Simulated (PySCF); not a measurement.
GaH5O4, neutral, multiplicity 1. Atoms are numbered in the order given.

```xyz
10

Ga     0.1076     0.2029     0.0125
O      0.9463    -0.6329    -1.3638
H      1.9050    -0.6621    -1.2991
O      0.6004    -0.2915     1.6702
H      0.4642     0.3936     2.3315
O     -0.7012     1.7819    -0.1825
H     -0.8262     2.0285    -1.1039
O     -1.2386    -1.4027    -0.1540
H     -1.0877    -1.8273     0.7050
H     -0.6453    -1.8594    -0.7812
```

Geometry: PBE0-D3(BJ)/def2-SVP. The structure was generated by enumeration; whether it is a known compound was not checked. The values are those of a single conformer.

Method: PBE/def2-TZVP (PySCF).

Isolated molecule, no solvent.

Computed frontier levels, gap, dipole moment and polarisability:
| Quantity | Value |
|---|---|
| highest occupied level | -6.61 eV |
| lowest empty level | -1.25 eV |
| orbital gap | 5.36 eV |
| dipole moment | 1.62 D |
| quadrupole, principal values (traceless, Buckingham form, about the centre of nuclear charge) | -4.49, -1.59, 6.07 D·Å |
| mean static polarisability | 45.4 bohr³ (6.72 Å³) |
| polarisability, principal values | 41.6, 46.3, 48.2 bohr³ |
